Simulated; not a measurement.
Question: Charge is removed step by step from the 6p3/2 level of neutral fermium, starting from [Hg] 5f12 6p(1/2: 2, 3/2: 4) 7s2. Level of theory: Dirac Kohn-Sham, PBE, spin-unpolarised, spherical densities, finite nucleus; open shells fill j = l - 1/2 first; Fermi nuclear charge, rms radius 5.89 fm (estimated from 0.836 A^(1/3) + 0.57 fm) (a radial shooting solver on a logarithmic mesh with Libxc functionals). At the starting occupation the eigenvalue is -21.696 eV. Estimate the energy to remove one whole electron from this level, the eigenvalue at the end, and how far E(n) bends from a straight line.

Answer: Delta-SCF 26.675 eV; final eigenvalue -31.900 eV; the deviation from the straight line is -1.278 eV at 0.5 electron removed, the largest on the grid computed. Slater's transition state (half an electron removed) gives 26.614 eV. Integrating minus the eigenvalue over the occupation (Janak's theorem) gives 26.675 eV. The mean slope of the eigenvalue, de/dn, is 10.2 eV per electron.

Cost: 9 timed runs behind this took 0.2 to 0.21 s of wall time each (median 0.21 s), on one thread (processor not recorded).
